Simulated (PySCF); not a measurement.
# NMR parameters of B(SeMe2)H3

B(SeMe2)H3, C2H9BSe, point group Cs.

Geometry:
```csv
atom,x (Å),y (Å),z (Å)
B1,0.563,0.794,-1.548
Se2,0.463,0.654,0.514
C3,0.939,-1.200,0.785
C4,-1.441,0.470,0.789
H5,0.370,-1.817,0.077
H6,0.742,-1.493,1.825
H7,2.011,-1.287,0.568
H8,-1.832,-0.272,0.081
H9,-1.647,0.181,1.828
H10,-1.890,1.450,0.578
H11,1.764,0.724,-1.758
H12,0.086,1.897,-1.765
H13,-0.095,-0.154,-1.952
```

GIAO calculations in PySCF 2.14.0 with density-fitted response routines on the PBE0-D3(BJ)/def2-SVP structure: isolated species, non-relativistic, equivalent atoms averaged; basis pcSseg-1.

(1) Give the isotropic shieldings (ppm) with KT2, PBE0.

(2) And the chemical shifts, against references computed in the same way?

(3) Which part of the shielding of Se2 depends on the functional?

(4) What couplings does B3LYP/pcJ-1 (pcSseg-1 on Se) (spin–dipole term only in couplings to heteroatoms) give?

Results:

(1) 
```json
{"atoms": "Se2", "environment": "selenium bonded to 2 C, B", "KT2": "1597", "PBE0": "1635"}
{"atoms": "C3/C4", "environment": "carbon bonded to Se, 3 H", "KT2": "157.0", "PBE0": "159.4"}
{"atoms": "B1", "environment": "boron bonded to Se, 3 H", "KT2": "126.6", "PBE0": "127.1"}
{"atoms": "H11/H12/H13", "environment": "hydrogen on a boron bonded to Se", "KT2": "29.26", "PBE0": "29.38"}
{"atoms": "H5/H6/H7/H8/H9/H10", "environment": "hydrogen on a carbon bonded to Se", "KT2": "29.39", "PBE0": "29.48"}
{"atoms": "HOMO–LUMO gap (eV)", "environment": "–", "KT2": "5.57", "PBE0": "7.77"}
```

(2) 
| atoms | nucleus, reference | KT2 | PBE0 |
| --- | --- | --- | --- |
| Se2 | ⁷⁷Se, Me2Se | 124 | 135 |
| C3/C4 | ¹³C, TMS | 26.3 | 25.1 |
| B1 | ¹¹B, BF3·OEt2 | -26.7 | -26.3 |
| H11/H12/H13 | ¹H, TMS | 1.92 | 1.88 |
| H5/H6/H7/H8/H9/H10 | ¹H, TMS | 1.79 | 1.78 |

(3) Diamagnetic: KT2 3005, PBE0 3001 ppm; paramagnetic: KT2 -1408, PBE0 -1366 ppm. The diamagnetic part, set mainly by inner electrons, hardly moves; the paramagnetic part goes with low-lying magnetically allowed excitations and carries the spread.

(4) ¹J(C3,H5) = 150.8, ¹J(B1,H11) = 123.3, ²J(H5,H6) = -11.6, ²J(H11,H12) = -9.3, ³J(C3,H11) = 7.6, ³J(C3,H8) = 4.1 Hz (averaged over equivalent pairs; isotopes ¹³C, ¹H, ¹¹B).

Relativistic effects, spin–orbit coupling among them, are left out; they matter for Se and for the light atoms bonded to it.

Timing: 3 timed runs behind this (inputs of 13 atoms) took 37 to 61 s of wall time each, on one thread of AMD EPYC. Among them: PBE0/pcSseg-1 NMR shielding, 37 s; KT2/pcSseg-1 NMR shielding, 39 s. Each time covers all that its run computed. The hosts were shared with other jobs, which can slow a run.
